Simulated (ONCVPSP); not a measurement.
Building the ONCV potential for Th (Z = 90) (LDA (Perdew-Wang 92), scalar-relativistic).

ONCVPSP 4.0.1 input, shortened (lines: element, Z, core and valence counts, functional; n l f; lmax; l rc ep ncon nbas qcut; lloc lpopt rc5 dvloc0; l nproj debl; icmod fcfact rcfact), LDA (Perdew-Wang 92), scalar-relativistic:

```
  Th 90.00   15    3  -001012      upf
    1    0    2.00
    2    0    2.00
    2    1    6.00
    3    0    2.00
    3    1    6.00
    3    2   10.00
    4    0    2.00
    4    1    6.00
    4    2   10.00
    4    3   14.00
    5    0    2.00
    5    1    6.00
    5    2   10.00
    6    0    2.00
    6    1    6.00
    6    2    2.00
    7    0    1.75
    7    1    0.25
    3
    0    3.25    0.00    3    6    2.20
    1    3.65    0.00    4    7    2.70
    2    2.75    0.00    4    7    3.10
    3    3.25    0.08    4    7    3.00
    4    5    2.60    2.00
    0    1    2.60
    1    2    3.20
    2    2    3.40
    3    2    2.40
    3    5.00    1.45
```

Question: Does this generation succeed?

Answer: No. ONCVPSP 4.0.1 stopped with "ERROR pspot: first pseudo wave function has node, program will stop": the optimised pseudo-wave of the first projector has a node, so the radial equation cannot be inverted for a potential. It happened in the s channel.

Timing: the ONCVPSP run behind this lasted 0.58 s of wall time on one thread (processor not recorded).
